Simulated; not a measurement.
# Nudged elastic band run: C₃H₇BSSi

Input:

```yaml
crystal:
  periodic: [false, false, false]
  atoms:
    - { symbol: B, position_ang: [0.275252, -2.164037, -0.718269] }
    - { symbol: Si, position_ang: [1.371088, -0.781858, 0.289195] }
    - { symbol: C, position_ang: [-0.184512, 0.338765, 0.179542] }
    - { symbol: S, position_ang: [-1.414433, -0.963858, -0.271731] }
    - { symbol: C, position_ang: [-0.498616, 1.605011, 0.134942] }
    - { symbol: C, position_ang: [-0.759898, 2.887764, 0.077749] }
    - { symbol: H, position_ang: [0.337116, -2.045583, -1.925984] }
    - { symbol: H, position_ang: [0.059242, -3.280199, -0.297156] }
    - { symbol: H, position_ang: [1.659001, -1.012809, 1.742148] }
    - { symbol: H, position_ang: [2.569995, -0.100087, -0.289308] }
    - { symbol: H, position_ang: [-1.653191, -1.402747, 0.991146] }
    - { symbol: H, position_ang: [-0.651795, 3.442657, -0.860959] }
    - { symbol: H, position_ang: [-1.088749, 3.442181, 0.963686] }
basis:
  gaussian: { orbitals: def2-SVP }
hamiltonian:
  xc: b3lyp
  dispersion: d4
neb:
  order_check: false
  images: 7
  f_tol: 0.05
  max_iterations: 60
  final_atoms:
    - { symbol: B, position_ang: [1.5840804, -1.25112716, -1.07730674] }
    - { symbol: Si, position_ang: [0.65176738, -0.9941088, 0.55852872] }
    - { symbol: C, position_ang: [-0.75622883, 0.22117838, 0.79397427] }
    - { symbol: S, position_ang: [-2.14289344, -0.11523091, 1.88636413] }
    - { symbol: C, position_ang: [-0.63922316, 1.39509979, 0.20474458] }
    - { symbol: C, position_ang: [-0.47462285, 2.55193355, -0.38229175] }
    - { symbol: H, position_ang: [1.49853949, -0.40252107, -1.92680272] }
    - { symbol: H, position_ang: [2.3984871, -2.13829258, -1.1138631] }
    - { symbol: H, position_ang: [0.45665266, -2.10036882, 1.54638883] }
    - { symbol: H, position_ang: [0.3653262, -1.84857757, -0.95596861] }
    - { symbol: H, position_ang: [-2.115804, -1.46170079, 1.75991091] }
    - { symbol: H, position_ang: [-0.82934785, 2.7236019, -1.40500243] }
    - { symbol: H, position_ang: [0.02376689, 3.3853141, 0.1263249] }
  initial_path:
    images:
      - { positions_ang: [[0.275252, -2.164037, -0.718269], [1.371088, -0.781858, 0.289195], [-0.184512, 0.338765, 0.179542], [-1.414433, -0.963858, -0.271731], [-0.498616, 1.605011, 0.134942], [-0.759898, 2.887764, 0.077749], [0.337116, -2.045583, -1.925984], [0.059242, -3.280199, -0.297156], [1.659001, -1.012809, 1.742148], [2.569995, -0.100087, -0.289308], [-1.653191, -1.402747, 0.991146], [-0.651795, 3.442657, -0.860959], [-1.088749, 3.442181, 0.963686]] }
      - { positions_ang: [[0.47112219, -2.12229719, -0.8259108], [1.28293549, -0.74974046, 0.28453291], [-0.29586414, 0.3091069, 0.2134008], [-1.56639838, -0.89365411, -0.04015872], [-0.53645782, 1.57899243, 0.13135336], [-0.74733891, 2.86848789, 0.04434612], [0.27062417, -2.05428222, -1.90171262], [0.54436748, -3.11078332, -0.56474791], [1.55843224, -1.08802675, 1.70563955], [2.45293653, -0.42577908, -0.30085751], [-1.73489594, -1.18292276, 1.25949924], [-0.43696948, 3.41985609, -0.71732136], [-1.24199342, 3.41624257, 0.72693796]] }
      - { positions_ang: [[0.66699238, -2.08055737, -0.9335526], [1.19478298, -0.71762291, 0.27987082], [-0.40721628, 0.2794488, 0.2472596], [-1.71836377, -0.82345022, 0.19141356], [-0.57429964, 1.55297386, 0.12776471], [-0.73477982, 2.84921178, 0.01094324], [0.20413234, -2.06298145, -1.87744125], [1.02949297, -2.94136765, -0.83233982], [1.45786348, -1.1632445, 1.66913109], [2.33587805, -0.75147116, -0.31240703], [-1.81660089, -0.96309852, 1.52785249], [-0.22214396, 3.39705518, -0.57368373], [-1.39523785, 3.39030415, 0.49018991]] }
      - { positions_ang: [[0.86286257, -2.03881756, -1.0411944], [1.10663047, -0.68550537, 0.27520873], [-0.51856843, 0.2497907, 0.2811184], [-1.87032915, -0.75324632, 0.42298584], [-0.61214146, 1.52695529, 0.12417607], [-0.72222073, 2.82993567, -0.02245964], [0.1376405, -2.07168067, -1.85316987], [1.51461845, -2.77195197, -1.09993173], [1.35729472, -1.23846226, 1.63262264], [2.21881958, -1.07716324, -0.32395654], [-1.89830583, -0.74327429, 1.79620573], [-0.00731844, 3.37425428, -0.43004609], [-1.54848227, 3.36436572, 0.25344187]] }
      - { positions_ang: [[1.05873276, -1.99707774, -1.1488362], [1.01847795, -0.65338782, 0.27054663], [-0.62992057, 0.22013261, 0.3149772], [-2.02229453, -0.68304243, 0.65455812], [-0.64998327, 1.50093673, 0.12058743], [-0.70966165, 2.81065956, -0.05586252], [0.07114867, -2.08037989, -1.82889849], [1.99974394, -2.6025363, -1.36752364], [1.25672596, -1.31368001, 1.59611419], [2.10176111, -1.40285532, -0.33550605], [-1.98001077, -0.52345005, 2.06455898], [0.20750709, 3.35145337, -0.28640846], [-1.70172669, 3.3384273, 0.01669382]] }
      - { positions_ang: [[1.19006967, -1.8105901, -1.13095383], [0.92680031, -0.73856807, 0.34254216], [-0.66149763, 0.22039405, 0.43472647], [-2.05244426, -0.54108955, 0.96250962], [-0.64729324, 1.47447749, 0.14162672], [-0.65090195, 2.74597806, -0.13746983], [0.42799638, -1.66091519, -1.85337455], [2.09942973, -2.48647537, -1.30410851], [1.05670764, -1.51035221, 1.58368285], [1.66765238, -1.51428588, -0.49062169], [-2.01395908, -0.75801273, 1.98839696], [-0.05170665, 3.1944905, -0.56605695], [-1.2703533, 3.350149, 0.04410159]] }
      - { positions_ang: [[1.32140658, -1.62410245, -1.11307147], [0.83512267, -0.82374831, 0.41453768], [-0.6930747, 0.22065549, 0.55447573], [-2.08259399, -0.39913667, 1.27046113], [-0.64460321, 1.44801826, 0.16266601], [-0.59214225, 2.68129656, -0.21907714], [0.78484408, -1.24145048, -1.87785061], [2.19911552, -2.37041444, -1.24069337], [0.85668931, -1.70702441, 1.57125151], [1.23354365, -1.62571645, -0.64573733], [-2.04790739, -0.99257542, 1.91223494], [-0.31092038, 3.03752763, -0.84570545], [-0.8389799, 3.3618707, 0.07150936]] }
      - { positions_ang: [[1.45274349, -1.43761481, -1.0951891], [0.74344502, -0.90892855, 0.4865332], [-0.72465177, 0.22091693, 0.674225], [-2.11274371, -0.25718379, 1.57841263], [-0.64191318, 1.42155902, 0.18370529], [-0.53338255, 2.61661505, -0.30068445], [1.14169179, -0.82198578, -1.90232666], [2.29880131, -2.25435351, -1.17727823], [0.65667099, -1.90369662, 1.55882017], [0.79943493, -1.73714701, -0.80085297], [-2.08185569, -1.22713811, 1.83607293], [-0.57013412, 2.88056477, -1.12535394], [-0.40760651, 3.3735924, 0.09891713]] }
      - { positions_ang: [[1.5840804, -1.25112716, -1.07730674], [0.65176738, -0.9941088, 0.55852872], [-0.75622883, 0.22117838, 0.79397427], [-2.14289344, -0.11523091, 1.88636413], [-0.63922316, 1.39509979, 0.20474458], [-0.47462285, 2.55193355, -0.38229175], [1.49853949, -0.40252107, -1.92680272], [2.3984871, -2.13829258, -1.1138631], [0.45665266, -2.10036882, 1.54638883], [0.3653262, -1.84857757, -0.95596861], [-2.115804, -1.46170079, 1.75991091], [-0.82934785, 2.7236019, -1.40500243], [0.02376689, 3.3853141, 0.1263249]] }
```

Command:

```bash
$ dft run input.yaml --threads 2 --pin off --max-ram 3072MiB --backend cpu --events-out ev --progress --plain --runs-dir out
```

Output, in part (warnings, iteration lines):

```
NEB end point (image 0): max|allowed force component| = 4.909e-2 eV/Å (the criterion of neb.relax_end_points is 1.000e-2)
NEB end point (image 8): max|allowed force component| = 1.135e-2 eV/Å (the criterion of neb.relax_end_points is 1.000e-2)
NEB iter   1: max|band force component| = 1.659e2 eV/Å  barrier→ = 50.1597 eV  barrier← = 49.7275 eV  Δτ_max = 0.2000 Å  (288 SCF iters)
NEB iter   2: max|band force component| = 5.102e1 eV/Å  barrier→ = 15.7576 eV  barrier← = 15.3255 eV  Δτ_max = 0.2000 Å  (253 SCF iters)
NEB iter   3: max|band force component| = 3.002e1 eV/Å  barrier→ = 9.3924 eV  barrier← = 8.9602 eV  Δτ_max = 0.1981 Å  (225 SCF iters)
NEB iter   4: max|band force component| = 1.302e1 eV/Å  barrier→ = 4.3650 eV  barrier← = 3.9329 eV  Δτ_max = 0.2000 Å  (221 SCF iters)
NEB iter   5: max|band force component| = 6.124e0 eV/Å  barrier→ = 2.9110 eV  barrier← = 2.4789 eV  Δτ_max = 0.2000 Å  (216 SCF iters)
NEB iter   6: max|band force component| = 2.892e0 eV/Å  barrier→ = 2.4220 eV  barrier← = 1.9899 eV  Δτ_max = 0.2000 Å  (216 SCF iters)
NEB iter   7: max|band force component| = 1.560e0 eV/Å  barrier→ = 2.3387 eV  barrier← = 1.9065 eV  Δτ_max = 0.2000 Å  (220 SCF iters)
NEB iter   8: max|band force component| = 1.310e0 eV/Å  barrier→ = 2.1816 eV  barrier← = 1.7495 eV  Δτ_max = 0.1994 Å  (215 SCF iters)
NEB iter   9: max|band force component| = 1.322e0 eV/Å  barrier→ = 1.6041 eV  barrier← = 1.1720 eV  Δτ_max = 0.1003 Å  (215 SCF iters)
NEB iter  10: max|band force component| = 9.449e-1 eV/Å  barrier→ = 1.5478 eV  barrier← = 1.1156 eV  Δτ_max = 0.1002 Å  (216 SCF iters)
NEB iter  11: max|band force component| = 5.321e-1 eV/Å  barrier→ = 1.5212 eV  barrier← = 1.0890 eV  Δτ_max = 0.1008 Å  (217 SCF iters)
NEB iter  12: max|band force component| = 8.824e-1 eV/Å  barrier→ = 1.4803 eV  barrier← = 1.0482 eV  Δτ_max = 0.0505 Å  (217 SCF iters)
NEB iter  13: max|band force component| = 1.179e0 eV/Å  barrier→ = 1.4275 eV  barrier← = 0.9953 eV  CI = image 6  Δτ_max = 0.1002 Å  (222 SCF iters)
NEB iter  14: max|band force component| = 1.383e0 eV/Å  barrier→ = 1.5335 eV  barrier← = 1.1014 eV  CI = image 6  Δτ_max = 0.1000 Å  (216 SCF iters)
NEB iter  15: max|band force component| = 1.613e0 eV/Å  barrier→ = 1.5928 eV  barrier← = 1.1606 eV  CI = image 6  Δτ_max = 0.1931 Å  (218 SCF iters)
NEB iter  16: max|band force component| = 1.825e0 eV/Å  barrier→ = 1.8973 eV  barrier← = 1.4651 eV  CI = image 6  Δτ_max = 0.2000 Å  (215 SCF iters)
NEB iter  17: max|band force component| = 1.940e0 eV/Å  barrier→ = 2.0180 eV  barrier← = 1.5858 eV  CI = image 6  Δτ_max = 0.2000 Å  (221 SCF iters)
NEB iter  18: max|band force component| = 1.700e0 eV/Å  barrier→ = 2.2660 eV  barrier← = 1.8339 eV  CI = image 6  Δτ_max = 0.2000 Å  (217 SCF iters)
NEB iter  19: max|band force component| = 8.937e-1 eV/Å  barrier→ = 2.7128 eV  barrier← = 2.2806 eV  CI = image 6  Δτ_max = 0.2000 Å  (218 SCF iters)
NEB iter  20: max|band force component| = 6.791e-1 eV/Å  barrier→ = 2.6612 eV  barrier← = 2.2291 eV  CI = image 6  Δτ_max = 0.1981 Å  (215 SCF iters)
NEB iter  21: max|band force component| = 5.346e-1 eV/Å  barrier→ = 2.5218 eV  barrier← = 2.0897 eV  CI = image 6  Δτ_max = 0.2000 Å  (217 SCF iters)
NEB iter  22: max|band force component| = 6.448e-1 eV/Å  barrier→ = 2.4387 eV  barrier← = 2.0066 eV  CI = image 6  Δτ_max = 0.1004 Å  (214 SCF iters)
NEB iter  23: max|band force component| = 3.996e-1 eV/Å  barrier→ = 2.4056 eV  barrier← = 1.9734 eV  CI = image 6  Δτ_max = 0.1002 Å  (217 SCF iters)
NEB iter  24: max|band force component| = 3.078e-1 eV/Å  barrier→ = 2.3843 eV  barrier← = 1.9521 eV  CI = image 6  Δτ_max = 0.1003 Å  (220 SCF iters)
NEB iter  25: max|band force component| = 2.302e-1 eV/Å  barrier→ = 2.3721 eV  barrier← = 1.9400 eV  CI = image 6  Δτ_max = 0.0501 Å  (220 SCF iters)
NEB iter  26: max|band force component| = 1.979e-1 eV/Å  barrier→ = 2.3654 eV  barrier← = 1.9333 eV  CI = image 6  Δτ_max = 0.0502 Å  (217 SCF iters)
NEB iter  27: max|band force component| = 1.734e-1 eV/Å  barrier→ = 2.3593 eV  barrier← = 1.9272 eV  CI = image 6  Δτ_max = 0.0501 Å  (222 SCF iters)
NEB iter  28: max|band force component| = 2.415e-1 eV/Å  barrier→ = 2.3514 eV  barrier← = 1.9193 eV  CI = image 6  Δτ_max = 0.0251 Å  (222 SCF iters)
NEB iter  29: max|band force component| = 1.936e-1 eV/Å  barrier→ = 2.3482 eV  barrier← = 1.9161 eV  CI = image 6  Δτ_max = 0.0250 Å  (220 SCF iters)
NEB iter  30: max|band force component| = 1.949e-1 eV/Å  barrier→ = 2.3458 eV  barrier← = 1.9136 eV  CI = image 6  Δτ_max = 0.0250 Å  (214 SCF iters)
NEB iter  31: max|band force component| = 1.965e-1 eV/Å  barrier→ = 2.3433 eV  barrier← = 1.9112 eV  CI = image 6  Δτ_max = 0.0250 Å  (214 SCF iters)
NEB iter  32: max|band force component| = 1.990e-1 eV/Å  barrier→ = 2.3411 eV  barrier← = 1.9090 eV  CI = image 6  Δτ_max = 0.0501 Å  (220 SCF iters)
NEB iter  33: max|band force component| = 2.051e-1 eV/Å  barrier→ = 2.3374 eV  barrier← = 1.9052 eV  CI = image 6  Δτ_max = 0.1003 Å  (223 SCF iters)
NEB iter  34: max|band force component| = 2.109e-1 eV/Å  barrier→ = 2.3295 eV  barrier← = 1.8973 eV  CI = image 6  Δτ_max = 0.1005 Å  (217 SCF iters)
NEB iter  35: max|band force component| = 3.371e-1 eV/Å  barrier→ = 2.3319 eV  barrier← = 1.8998 eV  CI = image 6  Δτ_max = 0.0501 Å  (219 SCF iters)
NEB iter  36: max|band force component| = 3.723e-1 eV/Å  barrier→ = 2.3196 eV  barrier← = 1.8875 eV  CI = image 6  Δτ_max = 0.0251 Å  (222 SCF iters)
NEB iter  37: max|band force component| = 2.438e-1 eV/Å  barrier→ = 2.3177 eV  barrier← = 1.8855 eV  CI = image 6  Δτ_max = 0.0501 Å  (223 SCF iters)
NEB iter  38: max|band force component| = 2.472e-1 eV/Å  barrier→ = 2.3161 eV  barrier← = 1.8840 eV  CI = image 6  Δτ_max = 0.0501 Å  (225 SCF iters)
NEB iter  39: max|band force component| = 2.634e-1 eV/Å  barrier→ = 2.3132 eV  barrier← = 1.8811 eV  CI = image 6  Δτ_max = 0.0501 Å  (225 SCF iters)
NEB iter  40: max|band force component| = 2.717e-1 eV/Å  barrier→ = 2.3122 eV  barrier← = 1.8801 eV  CI = image 6  Δτ_max = 0.0501 Å  (228 SCF iters)
NEB iter  41: max|band force component| = 2.872e-1 eV/Å  barrier→ = 2.3111 eV  barrier← = 1.8789 eV  CI = image 6  Δτ_max = 0.1002 Å  (217 SCF iters)
NEB iter  42: max|band force component| = 3.021e-1 eV/Å  barrier→ = 2.3095 eV  barrier← = 1.8774 eV  CI = image 6  Δτ_max = 0.2000 Å  (220 SCF iters)
NEB iter  43: max|band force component| = 2.904e-1 eV/Å  barrier→ = 2.3082 eV  barrier← = 1.8760 eV  CI = image 6  Δτ_max = 0.2000 Å  (219 SCF iters)
NEB iter  44: max|band force component| = 3.701e-1 eV/Å  barrier→ = 2.3070 eV  barrier← = 1.8748 eV  CI = image 6  Δτ_max = 0.1001 Å  (219 SCF iters)
NEB iter  45: max|band force component| = 4.622e-1 eV/Å  barrier→ = 2.3077 eV  barrier← = 1.8756 eV  CI = image 6  Δτ_max = 0.0504 Å  (223 SCF iters)
NEB iter  46: max|band force component| = 3.837e-1 eV/Å  barrier→ = 2.3054 eV  barrier← = 1.8732 eV  CI = image 6  Δτ_max = 0.0503 Å  (223 SCF iters)
NEB iter  47: max|band force component| = 4.411e-1 eV/Å  barrier→ = 2.3043 eV  barrier← = 1.8722 eV  CI = image 6  Δτ_max = 0.0499 Å  (219 SCF iters)
NEB iter  48: max|band force component| = 4.785e-1 eV/Å  barrier→ = 2.3040 eV  barrier← = 1.8719 eV  CI = image 6  Δτ_max = 0.0501 Å  (205 SCF iters)
NEB iter  49: max|band force component| = 4.963e-1 eV/Å  barrier→ = 2.3037 eV  barrier← = 1.8716 eV  CI = image 6  Δτ_max = 0.0502 Å  (205 SCF iters)
NEB iter  50: max|band force component| = 5.012e-1 eV/Å  barrier→ = 2.3031 eV  barrier← = 1.8710 eV  CI = image 6  Δτ_max = 0.0250 Å  (219 SCF iters)
NEB iter  51: max|band force component| = 5.167e-1 eV/Å  barrier→ = 2.3023 eV  barrier← = 1.8702 eV  CI = image 6  Δτ_max = 0.0502 Å  (206 SCF iters)
NEB iter  52: max|band force component| = 5.409e-1 eV/Å  barrier→ = 2.3007 eV  barrier← = 1.8686 eV  CI = image 6  Δτ_max = 0.1003 Å  (218 SCF iters)
NEB iter  53: max|band force component| = 9.030e-1 eV/Å  barrier→ = 2.2974 eV  barrier← = 1.8653 eV  CI = image 6  Δτ_max = 0.0506 Å  (217 SCF iters)
NEB iter  54: max|band force component| = 6.841e-1 eV/Å  barrier→ = 2.3002 eV  barrier← = 1.8681 eV  CI = image 6  Δτ_max = 0.0504 Å  (218 SCF iters)
NEB iter  55: max|band force component| = 7.352e-1 eV/Å  barrier→ = 2.2944 eV  barrier← = 1.8622 eV  CI = image 6  Δτ_max = 0.0503 Å  (220 SCF iters)
NEB iter  56: max|band force component| = 7.260e-1 eV/Å  barrier→ = 2.2933 eV  barrier← = 1.8611 eV  CI = image 6  Δτ_max = 0.1012 Å  (215 SCF iters)
NEB iter  57: max|band force component| = 5.401e-1 eV/Å  barrier→ = 2.2913 eV  barrier← = 1.8592 eV  CI = image 6  Δτ_max = 0.1010 Å  (216 SCF iters)
NEB iter  58: max|band force component| = 7.145e-1 eV/Å  barrier→ = 2.2899 eV  barrier← = 1.8578 eV  CI = image 6  Δτ_max = 0.1000 Å  (222 SCF iters)
NEB iter  59: max|band force component| = 6.983e-1 eV/Å  barrier→ = 2.2885 eV  barrier← = 1.8564 eV  CI = image 6  Δτ_max = 0.1001 Å  (222 SCF iters)
NEB iter  60: max|band force component| = 6.047e-1 eV/Å  barrier→ = 2.2870 eV  barrier← = 1.8549 eV  CI = image 6  Δτ_max = 0.1989 Å  (225 SCF iters)
Error: NEB band did not converge after 60 iterations: max|band force component| = 6.05e-1 eV/Å (threshold 5.0e-2); raise `neb.max_iterations` in a new run, which can start from the last band evaluated (`neb.initial_path`, with `crystal.atoms` and `neb.final_atoms` set to its first and last images), …
```

It did not converge within its limit. The band didn't meet its force threshold, so its energies are provisional: the largest band force was still 0.60 eV/Å, and over the last iterations the top stayed at 2.29 eV. Neighbouring images lie up to 2.5 Å apart, so the band is torn or far too coarse. The orbitals stay closed-shell, which can raise the energy where a bond breaks towards radicals; this wasn't checked here.

Final band (atoms are numbered from 1 in the order of the input):

```csv
image,path coordinate (Å),energy (kcal/mol),B1–S4 (Å)
0,0.00,0.0,2.12
1,2.48,7.4,3.60
2,4.96,8.9,4.55
3,7.45,7.8,4.95
4,9.93,12.1,4.94
5,12.34,10.2,4.94
6,14.75,52.7,4.92
7,16.08,17.0,4.90
8,17.41,10.0,4.90
```

Run time: 17 min on 2 threads of Intel(R) Xeon(R) 6975P-C (Granite Rapids), with other jobs on the host, peak memory 0.35 GiB.
